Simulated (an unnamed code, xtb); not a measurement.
# Two conformers of ClFGaH2NSi

We compare I, `F[Si@@H](Cl)[NH][Ga]`, a singlet, with II, `F[Si@H](Cl)[NH][Ga]`, a singlet. Both are isolated molecules in the gas phase, relaxed with r2SCAN-D4/def2-SVP.

I (Å):

```yaml
atoms:
  - { symbol: Cl, position_ang: [1.4529, -2.8039, 0.3837] }
  - { symbol: F, position_ang: [0.7757, 0.1054, 0.3500] }
  - { symbol: Ga, position_ang: [-0.0419, -3.0097, 3.1307] }
  - { symbol: N, position_ang: [-0.7034, -1.5820, 2.0056] }
  - { symbol: Si, position_ang: [-0.0070, -1.3077, 0.4890] }
  - { symbol: H, position_ang: [-0.8618, -1.4040, -0.7153] }
  - { symbol: H, position_ang: [-1.4762, -0.9907, 2.3144] }
```

II (Å):

```xyz
7

Cl   -3.7757   -1.4768   -1.2091
F    -1.0475   -0.2552   -1.1055
Ga   -0.9220    0.6108    1.7195
N    -1.8109   -1.0263    1.2423
Si   -1.8755   -1.4726   -0.3944
H    -2.2913   -1.5935    1.9415
H    -1.2416   -2.7475   -0.7988
```

Problem. Which of the two would you expect CCSD(T)/def2-SVP + ΔMP2/def2-TZVPP electronic energies to favour?

Solution. Not settled: CCSD(T)/def2-SVP + ΔMP2/def2-TZVPP gives E(II) − E(I) = +0.052 eV, but this leans on the basis-set step: CCSD(T) alone gives +0.037 eV.

Level by level:

```json
{"level": "r2SCAN-D4/def2-SVP", "geometry": "r2SCAN-D4/def2-SVP", "E(II) − E(I) (eV)": "+0.056", "departure from the last row (eV)": "+0.004", "job, with rough time for the two": "optimisation, 31 s"}
{"level": "HF/def2-SVP", "geometry": "r2SCAN-D4/def2-SVP", "E(II) − E(I) (eV)": "−0.002", "departure from the last row (eV)": "−0.054", "job, with rough time for the two": "part of the CCSD(T) run"}
{"level": "MP2/def2-SVP", "geometry": "r2SCAN-D4/def2-SVP", "E(II) − E(I) (eV)": "+0.043", "departure from the last row (eV)": "−0.008", "job, with rough time for the two": "part of the CCSD(T) run"}
{"level": "CCSD(T)/def2-SVP", "geometry": "r2SCAN-D4/def2-SVP", "E(II) − E(I) (eV)": "+0.037", "departure from the last row (eV)": "−0.015", "job, with rough time for the two": "single point"}
{"level": "CCSD(T)/def2-SVP + ΔMP2/def2-TZVPP", "geometry": "r2SCAN-D4/def2-SVP", "E(II) − E(I) (eV)": "+0.052", "departure from the last row (eV)": "", "job, with rough time for the two": "single point, 19 s"}
```

HF/def2-SVP finds them nearly level. The largest departure from CCSD(T)/def2-SVP + ΔMP2/def2-TZVPP is that of HF/def2-SVP, 0.054 eV. Levels run at GFN2-xTB geometries aren't shown. The last row adds to CCSD(T) the change of the MP2 difference between the two basis sets, here +0.015 eV.

With harmonic frequencies from r2SCAN-D4/def2-SVP (ideal gas, rigid rotor, one conformer each, 600 K, 1 atm): the zero-point term adds −0.003 eV; ΔH is +0.051 and ΔG +0.026 eV.

The correlated steps freeze 21 core orbitals; the filled d shell of Ga is correlated, in a basis made for valence electrons. Programs: unnamed code; the last row on 2 threads of Intel(R) Xeon(R) 6975P-C (Granite Rapids) on a shared host.
